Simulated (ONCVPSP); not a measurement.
**Building the ONCV potential for K (LDA (Perdew-Zunger), scalar-relativistic).**

The input file (ONCVPSP 4.0.1):

```
# ATOM AND REFERENCE CONFIGURATION
# atsym  z   nc   nv     iexc    psfile
  K 19.00    3    4        3      upf
#
#   n    l    f
    1    0    2.00
    2    0    2.00
    2    1    6.00
    3    0    2.00
    3    1    6.00
    3    2    0.50
    4    0    0.50
#
# PSEUDOPOTENTIAL AND OPTIMIZATION
# lmax
    2
#
#   l,   rc,      ep,       ncon, nbas, qcut
    0    2.20    0.00    4    9    6.90
    1    1.60    0.00    4    8    9.60
    2    4.00    0.00    3    6    2.40
#
# LOCAL POTENTIAL
# lloc, lpopt,  rc(5),   dvloc0
    4    5    1.25    0.00
#
# VANDERBILT-KLEINMAN-BYLANDER PROJECTORs
# l, nproj, debl
    0    3    1.70
    1    2    3.00
    2    2    3.00
#
# MODEL CORE CHARGE
# icmod, fcfact, rcfact
    0    0.00    0.00
#
# LOG DERIVATIVE ANALYSIS
# epsh1, epsh2, depsh
   -3.00    5.00    0.02
#
# OUTPUT GRID
# rlmax, drl
    6.00    0.01
#
# TEST CONFIGURATIONS
# ncnf
    4
# nvcnf
#   n    l    f
    4
    3    0    2.00
    3    1    6.00
    3    2    0.00
    4    0    1.00
#
    4
    3    0    2.00
    3    1    6.00
    3    2    0.00
    4    0    0.00
#
    4
    3    0    2.00
    3    1    6.00
    3    2    0.00
    4    0    0.50
#
    4
    3    0    2.00
    3    1    6.00
    3    2    1.00
    4    0    0.00
#
```

Command:

```bash
oncvpsp.x < K.dat > K.out
```

The program printed (shortened: citation, most of the input echo, consistency checks and plot data are left out):

```
ONCVPSP  (Optimized Norm-Conservinng Vanderbilt PSeudopotential)
scalar-relativistic version 4.0.1

#   n    l    f        energy (Ha)
    1    0    2.00    -1.2908340E+02
    2    0    2.00    -1.2979908E+01
    2    1    6.00    -1.0325657E+01
    3    0    2.00    -1.3266547E+00
    3    1    6.00    -7.2605832E-01
    3    2    0.50    -1.5330106E-02
    4    0    0.50    -1.0824236E-01

Reference configufation results
  iterations    28
  all-electron total energy (Ha)   -6.00510377D+02

Begin loop to  construct optimized pseudo wave functions
and semi-local pseudopoentials for all angular momenta

   Wellstate for l =  0  n =  5
     eigenvalue =   1.5918
     asymptotic potential =   2.0918
     half-point radius =  3.6113

Calculating optimized projector #   1

 for l=   0

    Fraction of norm inside rc  0.953061
    Optimizing pswf for qcut=   6.90 a_B^-1,  ecut=  23.78 Ha
    Residual kinetic energy error=  3.59D-09 Ha

    Energy error per electron        Cutoff
         Ha          eV             Ha
         0.01000     0.27211        4.30
         0.00100     0.02721       11.27
         0.00010     0.00272       14.78
         0.00001     0.00027       17.45

Calculating optimized projector #   2

 for l=   0

    Fraction of norm inside rc  0.042662
    Optimizing pswf for qcut=   6.90 a_B^-1,  ecut=  23.78 Ha
    Residual kinetic energy error=  3.72D-09 Ha

    Energy error per electron        Cutoff
         Ha          eV             Ha
         0.01000     0.27211        2.27
         0.00100     0.02721        7.92
         0.00010     0.00272       12.94
         0.00001     0.00027       16.28

Calculating optimized projector #   3

 for l=   0

    Fraction of norm inside rc  0.229898
    Optimizing pswf for qcut=   6.90 a_B^-1,  ecut=  23.78 Ha
    Residual kinetic energy error=  3.10D-08 Ha

    Energy error per electron        Cutoff
         Ha          eV             Ha
         0.01000     0.27211        8.71
         0.00100     0.02721       14.38
         0.00010     0.00272       17.71
         0.00001     0.00027       19.90

   Wellstate for l =  1  n =  5
     eigenvalue =   2.2739
     asymptotic potential =   2.7739
     half-point radius =  3.2571

Calculating optimized projector #   1

 for l=   1

    Fraction of norm inside rc  0.668511
    Optimizing pswf for qcut=   9.60 a_B^-1,  ecut=  46.07 Ha
    Residual kinetic energy error=  6.76D-09 Ha

    Energy error per electron        Cutoff
         Ha          eV             Ha
         0.01000     0.27211        8.64
         0.00100     0.02721       12.15
         0.00010     0.00272       26.17
         0.00001     0.00027       32.57

Calculating optimized projector #   2

 for l=   1

    Fraction of norm inside rc  0.094231
    Optimizing pswf for qcut=   9.60 a_B^-1,  ecut=  46.07 Ha
    Residual kinetic energy error=  5.01D-08 Ha

    Energy error per electron        Cutoff
         Ha          eV             Ha
         0.01000     0.27211        9.31
         0.00100     0.02721       13.99
         0.00010     0.00272       28.97
         0.00001     0.00027       35.72

   Wellstate for l =  2  n =  8
     eigenvalue =   2.9847
     asymptotic potential =   3.4847
     half-point radius =  6.6609

Calculating optimized projector #   1

 for l=   2

    Fraction of norm inside rc  0.155381
    Optimizing pswf for qcut=   2.40 a_B^-1,  ecut=   2.89 Ha
    Residual kinetic energy error=  5.69D-04 Ha

    Energy error per electron        Cutoff
         Ha          eV             Ha
         0.01000     0.27211        1.65
         0.00100     0.02721        2.68
         0.00010     0.00272        7.42
         0.00001     0.00027       26.60

Calculating optimized projector #   2

 for l=   2

    Fraction of norm inside rc  0.222344
    Optimizing pswf for qcut=   2.40 a_B^-1,  ecut=   2.89 Ha
    Residual kinetic energy error=  4.23D-01 Ha

    Energy error per electron        Cutoff
         Ha          eV             Ha
         0.01000     0.27211        4.84
         0.00100     0.02721        6.22
         0.00010     0.00272       10.28
         0.00001     0.00027       14.13

Construct Vanderbilt / Kleinmman-Bylander projectors

B matrix Hermiticity error, ll=   0
   1   2    4.3283E-05
   1   3   -2.0200E-04
   2   3    3.9441E-05

  Orthonormal projector coefficients  8.3706E+00  2.0145E+00  2.1577E-01

B matrix Hermiticity error, ll=   1
   1   2   -2.0649E-04

  Orthonormal projector coefficients  3.8542E+00  6.0940E-01

B matrix Hermiticity error, ll=   2
   1   2    2.2621E-05

  Orthonormal projector coefficients  1.9499E+00 -7.4958E-01

Pseudoatom total energy  -28.285891

Diagnostic tests using Vanderbilt-Kleinman-Bylander pseudopotentials
  1 or more projectors used as specified by nproj input data

   l    rcore       rmatch      e in        delta e   norm test  slope test

   0   2.2049049   2.2718506  -1.3266547   0.0000006   1.0000757   1.0000702
   0   2.2049049   2.2718506  -0.1082424   0.0000006   1.0000143   1.0000117
   0   2.2049049   2.2718506   1.5917576   0.0000154   1.0001366   1.0001366

   1   1.6058201   1.6545763  -0.7260583  -0.0000043   1.0000538   1.0000687
   1   1.6058201   1.6545763   2.2739417   0.0000405   1.0001996   1.0001996

   2   4.0104023   4.1321668  -0.0153301  -0.0000106   0.9992071   1.0030826
run_diag: lschvkbbe ERROR   2   6   2  60  2.98466990E+00  3.33313689E+00
   2   4.0104023   4.1321668   2.9846699   0.3484670   4.3289947   1.5464663

 Testing for bound ghosts
   n   l    E NL Schr. Eq   E Basis Diag.   E Cutoff

   1   0       -1.326654       -1.326654     92.40
   2   0       -0.108242       -0.059042     92.40

   2   1       -0.726063       -0.725068    117.22

   3   2       -0.015341       -0.003750     11.34

 Testing for highly-localized positive-energy ghosts
       l    <radius>/rc     E Basis Diag.   E Cutoff

       0        0.997257       10.906572     92.40  WARNING - GHOST(+)

       2        0.608910        3.230586     11.34  WARNING - GHOST(+)

Test configuration 0

   n   l     f        eae           eps        diff
   1   0  2.0000 -129.08340387
   2   0  2.0000  -12.97990826
   2   1  6.0000  -10.32565651
   3   0  2.0000   -1.32665468   -1.32665411    5.62D-07
   3   1  6.0000   -0.72605832   -0.72606261   -4.30D-06
   3   2  0.5000   -0.01533011   -0.01534074   -1.06D-05
   4   0  0.5000   -0.10824236   -0.10824178    5.77D-07

    Total energies and differences
      AE_ref= -6.00510377D+02  AE_tst= -6.00510377D+02  dif=  0.00D+00
      PS_ref= -2.82858914D+01  PS_tst= -2.82858914D+01  dif= -7.46D-14
      PSP excitation error=  7.46D-14

Test configuration 1

runconfig: WARNING lschfb convergence ERROR n,l,iter=   3   2  25

Test configuration 2

   n   l     f        eae           eps        diff
   1   0  2.0000 -129.27623333
   2   0  2.0000  -13.17400221
   2   1  6.0000  -10.51958156
   3   0  2.0000   -1.51981584   -1.51677307    3.04D-03
   3   1  6.0000   -0.91765296   -0.91492903    2.72D-03

    Total energies and differences
      AE_ref= -6.00510377D+02  AE_tst= -6.00394365D+02  dif=  1.16D-01
      PS_ref= -2.82858914D+01  PS_tst= -2.81701319D+01  dif=  1.16D-01
      PSP excitation error=  2.52D-04

Test configuration 3

   n   l     f        eae           eps        diff
   1   0  2.0000 -129.15388624
   2   0  2.0000  -13.05180314
   2   1  6.0000  -10.39740558
   3   0  2.0000   -1.39850867   -1.39557763    2.93D-03
   3   1  6.0000   -0.79740811   -0.79485404    2.55D-03
   4   0  0.5000   -0.16278276   -0.16247956    3.03D-04

    Total energies and differences
      AE_ref= -6.00510377D+02  AE_tst= -6.00493471D+02  dif=  1.69D-02
      PS_ref= -2.82858914D+01  PS_tst= -2.82690491D+01  dif=  1.68D-02
      PSP excitation error=  6.32D-05

Test configuration 4

   n   l     f        eae           eps        diff
   1   0  2.0000 -129.10213458
   2   0  2.0000  -12.99602834
   2   1  6.0000  -10.34202304
   3   0  2.0000   -1.34241951   -1.34663671   -4.22D-03
   3   1  6.0000   -0.74209047   -0.74560864   -3.52D-03
   3   2  1.0000   -0.02300842   -0.02290902    9.94D-05

    Total energies and differences
      AE_ref= -6.00510377D+02  AE_tst= -6.00463934D+02  dif=  4.64D-02
      PS_ref= -2.82858914D+01  PS_tst= -2.82394141D+01  dif=  4.65D-02
      PSP excitation error= -3.44D-05
```

The run took about 4.6 s on one core of a shared server CPU.
